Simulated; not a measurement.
Reactions of `C[SiH2][GaH][Cl]`.

Gas-phase electronic energies from the program, PBE0-D4/def2-TZVP geometries. CCSD(T)/CBS is the MP2 limit (def2-TZVPP, def2-QZVPP) plus CCSD(T) − MP2 in def2-TZVPP, frozen cores. This one scheme is used for every species. DFT in def2-TZVPP. Elements past krypton have def2 core potentials. For Ga, Sn outer-core shells are correlated without core-valence functions, which leaves a few kJ/mol of doubt a bond. Scalar relativity is left out up to krypton. One conformer a species, not always the lowest. Close contacts that the SMILES don't draw, and that count in the energies: Ga···Cl 2.78 Å in `Cl[SiH2][CH2][GaH2]`.

| reaction | CCSD(T)/CBS(def2) (kJ/mol) |
| --- | --- |
| `C[SiH2][GaH][Cl]` + H₂ → `[SiH3][GaH][Cl]` + CH₄ | -29 |
| `C[SiH2][GaH][Cl]` + `[BH2][SnH]([CH3])[SiH3]` → `[BH2][GaH][SiH2]C` + `[CH3][SnH]([SiH3])[Cl]` | ? |
| `C[SiH2][GaH][Cl]` + `BS` → `B[S][GaH][Cl]` + `C[SiH3]` | -66 |
| `C[SiH2][GaH][Cl]` + `OB(O)F` → `COB(O)F` + `[SiH3][GaH][Cl]` | ? |
| `C[SiH2][GaH][Cl]` → `[Cl][GaH2]` + `C[SiH]` | ? |
| `C[SiH2][GaH][Cl]` + H₂S → `[SH][GaH][Cl]` + `C[SiH3]` | -78 |
| `C[SiH2][GaH][Cl]` + `CBCC` → `CBC[SiH2]C` + `[CH3][GaH][Cl]` | -49 |
| `C[SiH2][GaH][Cl]` + HCl → `[Cl][GaH][Cl]` + `C[SiH3]` | -101 |
| `C[SiH2][GaH][Cl]` → `Cl[SiH2][CH2][GaH2]` | 33 |
| `C[SiH2][GaH][Cl]` → `[CH3][GaH][Cl]` + `[SiH2]` | 253 |

(1) Fill in the missing values. (Best estimate.)

Largest T1 diagnostic: 0.015, for `BS`.

Results:

(1) The program gave: `C[SiH2][GaH][Cl]` + `[BH2][SnH]([CH3])[SiH3]` → `[BH2][GaH][SiH2]C` + `[CH3][SnH]([SiH3])[Cl]`: +32.1 kJ/mol; `C[SiH2][GaH][Cl]` + `OB(O)F` → `COB(O)F` + `[SiH3][GaH][Cl]`: +93.8 kJ/mol; `C[SiH2][GaH][Cl]` → `[Cl][GaH2]` + `C[SiH]`: +254.7 kJ/mol.

Wall-clock times of runs on species here (2 to 16 atoms): PBE0-D4/def2-TZVPP single point (23 runs), 0.05 to 6 s each; PBE0-D4/def2-TZVP vibrational analysis (20 runs), 0.15 s to 4.2 min each. They ran on 2 to 4 threads of various AMD EPYC, Arm Neoverse and Intel Xeon processors (where recorded). Some hosts were shared, so the times are rough. The program was a development build.
